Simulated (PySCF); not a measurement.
Field gradients from PBE0/pcSseg-1 densities (PySCF, non-relativistic) at GFN2-xTB geometries, isolated species, one conformer each; χzz is the principal value of largest magnitude, with Q(14N) = 0.02044 b, Q(35Cl) = −0.0817 b, Q(17O) = −0.0256 b. GFN2-xTB bond lengths can be off by several hundredths of an ångström, more for odd bonds, and the gradients follow them. The basis is small and wasn't made for field gradients, so the couplings can be 20 % off.

Q: These 14N couplings (χzz in MHz, η) are listed in rising order: (-6.092, 0.13); (-5.478, 0.06); (-4.907, 0.41); (-4.678, 0.10); (-3.498, 0.33); (0.859, 0.54). Assign them to: the N-oxide nitrogen of `C=Cc1ccc(F)c[n+]1[O-]`; N3 (pyridine-type nitrogen) in `[CH3:1][c:2]1[n:3][n:4][s:5][c:6]1[C:7]([F:8])([F:9])[F:10]`; N6 (pyridine-type nitrogen) in `[CH3:1][c:2]1[cH:3][cH:4][n:5][n:6][c:7]1[CH:8]1[CH2:9][CH2:10][CH2:11]1`; N10 (silicon-bound nitrogen) in `[NH2:1][CH2:2][C@:3]1([CH2:4][CH2:5][F:6])[CH2:7][NH:8][SiH2:9][NH:10]1`; N7 (pyrrole-type nitrogen) in `[cH:1]1[cH:2][c:3]([CH:4]2[CH2:5][CH2:6]2)[n:7]([CH:8]2[CH2:9][CH2:10]2)[n:11]1`; the nitrogen bonded to P and 2 H of `CCP(C)N`.

A: -6.092 MHz, η 0.13: N6 (pyridine-type nitrogen) in `[CH3:1][c:2]1[cH:3][cH:4][n:5][n:6][c:7]1[CH:8]1[CH2:9][CH2:10][CH2:11]1`; -5.478 MHz, η 0.06: N3 (pyridine-type nitrogen) in `[CH3:1][c:2]1[n:3][n:4][s:5][c:6]1[C:7]([F:8])([F:9])[F:10]`; -4.907 MHz, η 0.41: N10 (silicon-bound nitrogen) in `[NH2:1][CH2:2][C@:3]1([CH2:4][CH2:5][F:6])[CH2:7][NH:8][SiH2:9][NH:10]1`; -4.678 MHz, η 0.10: the nitrogen bonded to P and 2 H of `CCP(C)N`; -3.498 MHz, η 0.33: N7 (pyrrole-type nitrogen) in `[cH:1]1[cH:2][c:3]([CH:4]2[CH2:5][CH2:6]2)[n:7]([CH:8]2[CH2:9][CH2:10]2)[n:11]1`; 0.859 MHz, η 0.54: the N-oxide nitrogen of `C=Cc1ccc(F)c[n+]1[O-]`.

Question: Rank these 35Cl sites by the size of the quadrupole coupling, smallest first.
A. Cl9 (alkyl chlorine) in `[F:1]/[C:2](=[CH:3]\[SiH3:4])[Si@@H:5]([Cl:6])[CH2:7][CH:8]([Cl:9])[Cl:10]`
B. The alkyl chlorine of `F/C(=C\C(F)(F)F)CCl`
C. Cl5 (silicon-bound chlorine) in `[O:1]=[CH:2][O:3][Si@@H:4]([Cl:5])[C:6]1=[C:7]([Cl:8])[CH2:9][CH2:10]1`
D. The silicon-bound chlorine of `CC[C@@H]1COC[Si@H](Cl)O1`
E. Cl8 (chlorine bonded to C) in `[CH2:1]=[CH:2]/[C:3](=[CH:4]\[Cl:5])[C:6](=[O:7])[Cl:8]`

Answer: D (37.89 MHz), C (40.25 MHz), E (63.23 MHz), A (76.57 MHz), B (81.37 MHz).

Q: These 17O couplings (χzz in MHz, η) are listed in rising order: (-15.02, 0.69); (-8.059, 0.18); (9.536, 0.08); (12.04, 0.54). Assign them to: O3 (oxygen singly bound to a carbonyl carbon) in `[O:1]=[CH:2][O:3][Si@@H:4]([Cl:5])[C:6]1=[C:7]([Cl:8])[CH2:9][CH2:10]1`; the amide oxygen of `CN(C)C(=O)C/C=C\F`; the aldehyde oxygen of `N#Cc1cccc(C=O)c1`; the N-oxide oxygen of `C=Cc1ccc(F)c[n+]1[O-]`.

A: -15.02 MHz, η 0.69: the N-oxide oxygen of `C=Cc1ccc(F)c[n+]1[O-]`; -8.059 MHz, η 0.18: O3 (oxygen singly bound to a carbonyl carbon) in `[O:1]=[CH:2][O:3][Si@@H:4]([Cl:5])[C:6]1=[C:7]([Cl:8])[CH2:9][CH2:10]1`; 9.536 MHz, η 0.08: the amide oxygen of `CN(C)C(=O)C/C=C\F`; 12.04 MHz, η 0.54: the aldehyde oxygen of `N#Cc1cccc(C=O)c1`.

All sites together:

```
nucleus                                                                                                                     site  Vzz (au)     η  χzz (MHz)
    14N                                                                            the N-oxide nitrogen of C=Cc1ccc(F)c[n+]1[O-]     0.179  0.54      0.859
    14N                               N3 (pyridine-type nitrogen) in [CH3:1][c:2]1[n:3][n:4][s:5][c:6]1[C:7]([F:8])([F:9])[F:10]    -1.141  0.06     -5.478
    14N                  N6 (pyridine-type nitrogen) in [CH3:1][c:2]1[cH:3][cH:4][n:5][n:6][c:7]1[CH:8]1[CH2:9][CH2:10][CH2:11]1    -1.268  0.13     -6.092
    14N                  N10 (silicon-bound nitrogen) in [NH2:1][CH2:2][C@:3]1([CH2:4][CH2:5][F:6])[CH2:7][NH:8][SiH2:9][NH:10]1    -1.022  0.41     -4.907
    14N            N7 (pyrrole-type nitrogen) in [cH:1]1[cH:2][c:3]([CH:4]2[CH2:5][CH2:6]2)[n:7]([CH:8]2[CH2:9][CH2:10]2)[n:11]1    -0.728  0.33     -3.498
    14N                                                                              the nitrogen bonded to P and 2 H of CCP(C)N    -0.974  0.10     -4.678
   35Cl                                    Cl8 (chlorine bonded to C) in [CH2:1]=[CH:2]/[C:3](=[CH:4]\[Cl:5])[C:6](=[O:7])[Cl:8]     3.294  0.22     -63.23
   35Cl                       Cl9 (alkyl chlorine) in [F:1]/[C:2](=[CH:3]\[SiH3:4])[Si@@H:5]([Cl:6])[CH2:7][CH:8]([Cl:9])[Cl:10]     3.989  0.06     -76.57
   35Cl                   Cl5 (silicon-bound chlorine) in [O:1]=[CH:2][O:3][Si@@H:4]([Cl:5])[C:6]1=[C:7]([Cl:8])[CH2:9][CH2:10]1     2.097  0.04     -40.25
   35Cl                                                                                the alkyl chlorine of F/C(=C\C(F)(F)F)CCl     4.239  0.04     -81.37
   35Cl                                                                   the silicon-bound chlorine of CC[C@@H]1COC[Si@H](Cl)O1     1.974  0.07     -37.89
    17O  O3 (oxygen singly bound to a carbonyl carbon) in [O:1]=[CH:2][O:3][Si@@H:4]([Cl:5])[C:6]1=[C:7]([Cl:8])[CH2:9][CH2:10]1     1.340  0.18     -8.059
    17O                                                                                    the amide oxygen of CN(C)C(=O)C/C=C\F    -1.585  0.08      9.536
    17O                                                                                  the aldehyde oxygen of N#Cc1cccc(C=O)c1    -2.001  0.54      12.04
    17O                                                                              the N-oxide oxygen of C=Cc1ccc(F)c[n+]1[O-]     2.497  0.69     -15.02
```

Run times: 13 timed runs behind this (PBE0/pcSseg-1 NMR shielding; inputs of 12 to 24 atoms) took 23 s to 2.5 min of wall time each (median 60 s), on one thread of various Arm Neoverse and Intel Xeon processors (where recorded). Some hosts were shared, so the times are rough.
